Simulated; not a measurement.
Consider the formal exchange of groups at a C–N bond: `OCNBCl` + `[Cl][SnH3]` → `O[CH2][SnH2][Cl]` + `NBCl`.

Gas-phase electronic energies from the program, PBE0-D4/def2-TZVP geometries. CCSD(T)/CBS adds triple-zeta CCSD(T) − MP2 to the extrapolated MP2 energy (def2 sets, frozen cores). DFT in def2-TZVPP. B3LYP here is the variant with VWN-RPA as its local correlation; programs differ in this. Elements past krypton have def2 core potentials. For Sn outer-core shells are correlated without core-valence functions, which leaves a few kJ/mol of doubt a bond. Each species was taken in one conformer, which may not be the lowest.

```csv
level,ΔE (kJ/mol),difference from CCSD(T)/CBS
PBE-D4,-17.2,5.2
PBE0-D4,-14.9,7.5
ωB97X-V,-13.1,9.3
B2PLYP,-17.8,4.6
r2SCAN,-16.3,6.1
PBE0,-15.3,7.1
B3LYP,-17.6,4.8
MP2/def2-TZVPP,-20.5,1.9
HF/def2-QZVPP,-8.5,13.9
MP2/CBS(def2),-27.2,-4.8
CCSD(T)/CBS,-22.4,0
```

Largest T1 diagnostic among the species: 0.012.

In def2-TZVPP, CCSD(T) changes the Hartree–Fock value by −7.6 kJ/mol (the triples alone add −0.3 kJ/mol) and MP2 changes it by −12.4 kJ/mol.

CCSD(T)/CBS has its own doubt, a few kJ/mol and more with outer-core shells, so smaller differences from it don't rank the levels.

Wall-clock times of runs on species here (5 to 10 atoms): PBE-D4/def2-TZVPP single point (4 runs), 1.1 to 2.8 s each; CCSD(T)/def2-TZVPP single point (4 runs), 5.5 s to 2.4 min each. They ran on 2 to 4 threads of Arm Neoverse V1 or Arm Neoverse V2 (where recorded). Some hosts were shared with other jobs. The program was a development build.
